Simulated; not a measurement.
Two isomers of C3H2F4: A = `C=C(F)C(F)(F)F`, B = `FCC(F)=C(F)F`.

Calculated with an electronic-structure code (gas phase, PBE0-D4/def2-TZVP geometries, no zero-point term in ΔE). CBS: MP2 limit from def2 TZ/QZ plus the TZ coupled-cluster correction, frozen cores. DFT in def2-TZVPP. B3LYP here is the variant with VWN-RPA as its local correlation; programs differ in this. One conformer a species, not always the lowest.

A:

Z-matrix (Å, degrees):
```
C
F 1 1.335
C 1 1.505 2 110.9
F 1 1.332 2 108.1 3 -122.2
F 1 1.335 2 107.4 3 121.4
F 3 1.331 1 111.1 2 59.8
C 3 1.315 1 125.9 2 -120.2
H 7 1.082 3 120.5 1 180.0
H 7 1.079 3 119.9 1 -0.0
```

B:

```xyz
9

F    -0.725   -1.623   -1.173
C     0.202   -0.620   -0.947
C     0.169   -0.173    0.457
F     0.684   -1.014    1.362
C    -0.320    0.984    0.881
F    -0.856    1.881    0.090
F    -0.322    1.374    2.126
H    -0.021    0.215   -1.613
H     1.190   -1.026   -1.183
```

(1) Which is lower in electronic energy at CCSD(T)/CBS, and by how much? (Best estimate.)

(2) Give E(B) − E(A) in kcal/mol with PBE-D4, HF/def2-TZVPP, B3LYP-D4, r2SCAN-D4, CCSD(T)/def2-TZVPP, LDA (SPW92), CCSD(T)/def2-SVP. (Best estimate.)

(3) Does the order hold for the free energy at 298.15 K (harmonic terms from PBE0-D4)? (Best estimate.)

Largest T1 diagnostic: 0.012.

Answers

(1) The program gave: A, by 22.1 kcal/mol.

(2) The program gave: PBE-D4 18.1, HF/def2-TZVPP 23.8, B3LYP-D4 19.3, r2SCAN-D4 21.4, CCSD(T)/def2-TZVPP 22.5, LDA (SPW92) 19.5, CCSD(T)/def2-SVP 25.5. None reverses the order clearly.

(3) The calculation gave: Yes: G(B) − G(A) = +22.3 kcal/mol, for one conformer each.

At CCSD(T), def2-SVP lies +3.4 kcal/mol from the extrapolated value and def2-TZVPP +0.4 kcal/mol. From r2SCAN to r2SCAN0 (25 % exact exchange), in def2-TZVPP and without D4, E(B) − E(A) moves by +0.7 kcal/mol.

Wall times of runs on species here (9 atoms): PBE-D4/def2-TZVPP single point (2 runs), 2 to 2.1 s each; PBE0-D4/def2-TZVPP single point (2 runs), 2.5 to 2.7 s each; r2SCAN-D4/def2-TZVPP single point (2 runs), 3.3 to 4 s each; CCSD(T)/def2-SVP single point (2 runs), 8 to 10 s each; PBE0-D4/def2-TZVP vibrational analysis (2 runs), 1.9 to 2.1 min each; CCSD(T)/def2-TZVPP single point (2 runs), 3.3 to 4.7 min each. They ran on 4 threads of Arm Neoverse V2 (where recorded). Some hosts were shared, so the times are rough. The program was a development build.
